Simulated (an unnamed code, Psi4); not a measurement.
Intermolecular potential of CHF3 ··· H6Si2 (SMILES FC(F)F and [SiH3][SiH3]). Monomers: optimised at B3LYP-D3(BJ) (def2-TZVP), held rigid. Orientation: a higher rigid-body minimum at GFN2-xTB. R is the distance of the centres of mass, along which the second monomer moves.

Geometry at R = 3.84 Å (first 5 atoms: monomer A):
```
13

F     -0.9127    -0.7869    -0.5376
C      0.0031     0.0520    -0.0345
F      1.1891    -0.5721    -0.0206
F     -0.3373     0.3466     1.2278
H      0.0577     0.9603    -0.6351
Si     2.6864    -0.3553     3.4338
Si     1.3029    -2.2198     3.1091
H      2.4741     0.6376     2.3525
H      4.1119    -0.7652     3.4277
H      2.3842     0.2892     4.7351
H     -0.1231    -1.8122     3.1306
H      1.5264    -3.2193     4.1819
H      1.5945    -2.8553     1.8010
```

revPBE/def2-TZVP, counterpoise-corrected (Psi4); SAPT0/jun-cc-pVDZ, frozen core (Psi4); PBE-D3(BJ)/def2-TZVP, counterpoise-corrected (Psi4); CCSD(T)/aug-cc-pVDZ = CCSD(T) on RHF/aug-cc-pVDZ, frozen core, counterpoise-corrected (unnamed code).

Interaction energies in kcal/mol:

```csv
R / Å,revPBE/def2-TZVP,SAPT0/jun-cc-pVDZ,PBE-D3(BJ)/def2-TZVP
3.16,11.51,6.87,5.46
3.47,5.33,2.00,0.90
3.58,4.01,1.11,0.10
3.84,1.99,-0.04,-0.88
4.07,1.00,-0.42,-1.12
4.27,0.50,-0.52,-1.11
4.49,0.18,-0.51,-0.99
4.90,-0.07,-0.39,-0.69
5.42,-0.09,-0.24,-0.39
6.00,-0.05,-0.14,-0.20
6.98,-0.01,-0.06,-0.07
8.38,0.00,-0.02,-0.02
```

**Question.** Estimate the CCSD(T)/aug-cc-pVDZ values at these points.

**Answer.** 3.16: 6.37; 3.47: 1.40; 3.58: 0.52; 3.84: -0.57; 4.07: -0.87; 4.27: -0.89; 4.49: -0.80; 4.90: -0.56; 5.42: -0.33; 6.00: -0.18; 6.98: -0.07; 8.38: -0.03 (kcal/mol).
